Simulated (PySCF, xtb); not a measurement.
Al(OH)3(NH3) (AlH₆NO₃), SMILES N.[OH][Al]([OH])[OH] (of its parts, which are bonded in the computed structure), neutral, multiplicity 1. Other conformers were not sampled.

Harmonic wavenumbers (cm⁻¹) from GFN2-xTB run with xtb at its own minimum, in rising order: 97, 100, 113, 205, 206, 209, 280, 285, 302, 349, 353, 369, 406, 424, 425, 661, 860, 863, 1155, 1492, 1493, 3446, 3465, 3466, 3821, 3822, 3825.

Problem. What does PBE-D3(BJ)/def2-SVP run with PySCF give at its own minimum? (An estimate is asked for; the answer gives what the named calculation found.)

Solution. 39, 40, 161, 173, 174, 226, 243, 243, 296, 468, 587, 587, 608, 628, 628, 684, 854, 854, 1110, 1565, 1565, 3386, 3522, 3522, 3815, 3815, 3816. Paired by order, the mean absolute difference is 72 cm⁻¹ and the zero-point energies are 46.5 and 48.0 kcal/mol.
